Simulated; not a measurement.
Species: the nobelium ion No44+. Configuration: [Kr] 4d10 4f12. All-electron calculation, scalar-relativistic Kohn-Sham, BLYP, spin-polarised, spherical densities, finite nucleus; open shells are filled with parallel spins first (spin-orbit coupling, left out, can overturn this in heavy ions); Fermi nuclear charge, rms radius 5.9 fm (estimated from 0.836 A^(1/3) + 0.57 fm). Program: a radial shooting solver on a logarithmic mesh with Libxc functionals.

Unscreened Slater integrals over Kohn-Sham orbitals (eV). They are taken over the spin-up orbitals.

| integral | value |
|---|---|
| F0(4f,4f) | 89.157 |
| F2(4f,4f) | 47.312 |
| F4(4f,4f) | 30.895 |
| F6(4f,4f) | 22.611 |
| F0(4f,4d) | 85.258 |
| F2(4f,4d) | 42.491 |
| F4(4f,4d) | 27.587 |
| G1(4f,4d) | 44.159 |
| G3(4f,4d) | 30.264 |
| G5(4f,4d) | 22.173 |
| F0(4f,4p) | 86.057 |
| F2(4f,4p) | 43.523 |
| G2(4f,4p) | 35.131 |
| G4(4f,4p) | 25.611 |
| F0(4d,4d) | 83.196 |
| F2(4d,4d) | 42.412 |
| F4(4d,4d) | 28.794 |
| F0(4d,4p) | 83.828 |
| F2(4d,4p) | 42.962 |
| G1(4d,4p) | 53.858 |
| G3(4d,4p) | 34.307 |
| F0(4p,4p) | 84.683 |
| F2(4p,4p) | 44.063 |

Derived for the open shells (J is the average intra-shell exchange parameter used in DFT+U). 4f: F4/F2 = 0.653, F6/F2 = 0.478, J = (286 F2 + 195 F4 + 250 F6)/6435 = 3.917 eV.

Timing: the calculation behind this needed 0.28 s on one thread (processor not recorded).
